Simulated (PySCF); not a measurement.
The aim was a calculation of H3F2GaO2 (SMILES O.[OH][Ga]([F])[F]), singlet, geometry from GFN2-xTB (such geometries of metal compounds can be far from the true shape) with PBE0/6-31G run with PySCF.

Input for PySCF:
```python
from pyscf import gto, scf, dft

mol = gto.M(
    atom='''
Ga    0.15785241   -0.07212085   -0.14901884
F     0.91165711    1.47513746    0.15826264
F     0.96911838   -1.44784761    0.52087633
O    -0.90897105   -0.21854122   -1.50774490
H    -0.70621415   -0.83182180   -2.21082824
O    -1.34262339    0.35554011    1.25611926
H    -2.07383766    0.77403465    0.78214655
H    -1.02759679    0.95193374    1.94902020
''',
    basis='6-31g',
    verbose=4,
)

mf = dft.RKS(mol)
mf.xc = '25*HF + 0.75*PBE, PBE'
mf.kernel()
```

Output, abridged:

```
PySCF version 2.14.0

[INPUT] verbose = 4
[INPUT] num. atoms = 8
[INPUT] num. electrons = 68
[INPUT] charge = 0
[INPUT] spin (= nelec alpha-beta = 2S) = 0
[INPUT] symmetry False subgroup None
[INPUT] Mole.unit = angstrom
[INPUT] Symbol           X                Y                Z      unit          X                Y                Z       unit  Magmom
[INPUT]  1 Ga     0.157852410000  -0.072120850000  -0.149018840000 AA    0.298297823003  -0.136288654371  -0.281604795000 Bohr   0.0
[INPUT]  2 F      0.911657110000   1.475137460000   0.158262640000 AA    1.722782257412   2.787605795487   0.299073045351 Bohr   0.0
[INPUT]  3 F      0.969118380000  -1.447847610000   0.520876330000 AA    1.831368320482  -2.736035453006   0.984313608469 Bohr   0.0
[INPUT]  4 O     -0.908971050000  -0.218541220000  -1.507744900000 AA   -1.717706339658  -0.412983052728  -2.849224926710 Bohr   0.0
[INPUT]  5 H     -0.706214150000  -0.831821800000  -2.210828240000 AA   -1.334551328793  -1.571915386443  -4.177859882054 Bohr   0.0
[INPUT]  6 O     -1.342623390000   0.355540110000   1.256119260000 AA   -2.537190495535   0.671873434198   2.373721381191 Bohr   0.0
[INPUT]  7 H     -2.073837660000   0.774034650000   0.782146550000 AA   -3.918985204209   1.462713499424   1.478042768773 Bohr   0.0
[INPUT]  8 H     -1.027596790000   0.951933740000   1.949020200000 AA   -1.941876499582   1.798894057333   3.683114389245 Bohr   0.0

nuclear repulsion = 432.035777307018
number of shells = 37
number of NR pGTOs = 190
number of NR cGTOs = 69
basis = 6-31g
ecp = {}

******** <class 'pyscf.dft.rks.RKS'> ********
method = RKS
initial guess = minao
damping factor = 0
level_shift factor = 0
DIIS = <class 'pyscf.scf.diis.CDIIS'>
diis_start_cycle = 1
diis_space = 8
diis_damp = 0
SCF conv_tol = 1e-09
SCF conv_tol_grad = None
SCF max_cycles = 50
direct_scf = True
direct_scf_tol = 1e-13
XC library pyscf.dft.libxc version 7.1.2
    S. Lehtola, C. Steigemann, M. J. T. Oliveira, and M. A. L. Marques,  SoftwareX 7, 1–5 (2018)
XC functionals = 25*HF + 0.75*PBE, PBE
    J. P. Perdew, K. Burke, and M. Ernzerhof,  Phys. Rev. Lett. 77, 3865 (1996)
    J. P. Perdew, K. Burke, and M. Ernzerhof,  Phys. Rev. Lett. 78, 1396 (1997)
    J. P. Perdew, K. Burke, and M. Ernzerhof,  Phys. Rev. Lett. 77, 3865 (1996)
    J. P. Perdew, K. Burke, and M. Ernzerhof,  Phys. Rev. Lett. 78, 1396 (1997)
radial grids:
    Treutler-Ahlrichs [JCP 102, 346 (1995); DOI:10.1063/1.469408] (M4) radial grids

becke partition: Becke, JCP 88, 2547 (1988); DOI:10.1063/1.454033
pruning grids: <function nwchem_prune>
grids dens level: 3
symmetrized grids: False
atomic radii adjust function: <function treutler_atomic_radii_adjust>
small_rho_cutoff = 0
Set gradient conv threshold to 3.16228e-05
Initial guess from minao.
tot grids = 107016
init E= -5007.596217328
  HOMO = -22.2913943650309  LUMO = -13.0577264787494  gap/eV = 251.26090
cycle= 1 E= -5327.90093982851  delta_E= -320  |g|= 70.4  |ddm|= 6.05
  HOMO = -33.5346982558347  LUMO = -3.23833146211371  gap/eV = 824.40613
cycle= 2 E= -5418.00221545517  delta_E= -90.1  |g|= 34.6  |ddm|= 4.04
  HOMO = -39.8532964134254  LUMO = -0.090673997594974  gap/eV = 1081.99607
cycle= 3 E= -5441.95627917687  delta_E=  -24  |g|=  4.5  |ddm|= 4.21
  HOMO = -37.8010246115602  LUMO = -1.43631388689166  gap/eV = 989.53418
cycle= 4 E= -5442.27295191145  delta_E= -0.317  |g|= 1.09  |ddm|= 0.643
  HOMO = -38.4434758194049  LUMO = -0.907090262160974  gap/eV = 1021.41708
cycle= 5 E= -5442.29747150127  delta_E= -0.0245  |g|= 0.124  |ddm|= 0.204
  HOMO = -38.3534743557876  LUMO = -0.962929601152722  gap/eV = 1017.44855
cycle= 6 E= -5442.29772863272  delta_E= -0.000257  |g|= 0.0239  |ddm|= 0.0238
  HOMO = -38.3716561203589  LUMO = -0.954105874171388  gap/eV = 1018.18340
cycle= 7 E= -5442.29774021924  delta_E= -1.16e-05  |g|= 0.00376  |ddm|= 0.00463
  HOMO = -38.3680895201959  LUMO = -0.955123545711881  gap/eV = 1018.05866
cycle= 8 E= -5442.29774048708  delta_E= -2.68e-07  |g|= 0.000283  |ddm|= 0.000567
  HOMO = -38.3684307848757  LUMO = -0.95514273682241  gap/eV = 1018.06742
cycle= 9 E= -5442.29774048865  delta_E= -1.57e-09  |g|= 3.02e-05  |ddm|= 6.51e-05
  HOMO = -38.3684074960261  LUMO = -0.955138468597581  gap/eV = 1018.06691
cycle= 10 E= -5442.29774048866  delta_E= -5.46e-12  |g|= 4.72e-06  |ddm|= 4.43e-06
  HOMO = -38.368405779143  LUMO = -0.955139022406244  gap/eV = 1018.06684
Extra cycle  E= -5442.29774048868  delta_E= -1.91e-11  |g|= 1.82e-06  |ddm|= 5e-07
converged SCF energy = -5442.29774048868
```

### Question
Diagnose this run.

### Answer
Exact exchange was typed in per cent. The run ends without an error, but with the wrong result: -5442.29774 Eh against -2275.91008 Eh for the correct input (-3166.39 Eh). Signs: functional in use 25*HF + 0.75*PBE, PBE in place of pbe0. Mend: '0.25*HF + 0.75*PBE, PBE'.
```diff
 mf = dft.RKS(mol)
-mf.xc = '25*HF + 0.75*PBE, PBE'
+mf.xc = 'pbe0'
 mf.kernel()
```
